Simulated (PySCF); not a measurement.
# Removing the step error of a finite difference

System: F3Y, singlet, geometry from GFN2-xTB (such geometries of metal compounds can be far from the true shape) (core potentials on Y). Level: HF/def2-SVP, polarisability in PySCF. Sums are taken with unrounded values, so a last digit can differ.

Second differences of the energy in a field along z gave a polarisability along z of 16.315 bohr³ at step 0.02 and 16.597 bohr³ at step 0.05 (atomic units).

Extrapolate to zero step.

The leading error of a symmetric difference goes as h², so A(h) = A0 + c h². Then c = (16.597 - (16.315))/(0.05² - 0.02²) = 134 (atomic units) and A0 = 16.315 - c × 0.02² = 16.262 bohr³. The analytic value from the same program and level is 16.270 bohr³: the smaller step missed it by 0.046, the extrapolation by -0.008.
